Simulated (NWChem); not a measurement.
```
          SMILES          formula                          geometry optimised at
-  -------------  ---------------  ---------------------------------------------
A       Cl[CH]Cl   CHCl2, doublet  B3LYP/6-31G* (spherical d), spin-unrestricted
B    Cl[C](Cl)Cl    CCl3, doublet               PBE0/def2-SVP, spin-unrestricted
C     O[CH]C(C)O  C3H7O2, doublet  B3LYP/6-31G* (spherical d), spin-unrestricted
D  Cl[C]=C(Cl)Cl   C2Cl3, doublet         PBE-D3(BJ)/def2-SVP, spin-unrestricted
```

Rank by solvation free energy in water, lowest first, as NWChem gives it at M06-2X/def2-SVP with SMD on gas-phase geometries. Flexible species stand in one conformer each, which need not be the lowest.

C (-6.7 kcal/mol), A (0.8 kcal/mol), B (2.0 kcal/mol), D (2.7 kcal/mol)
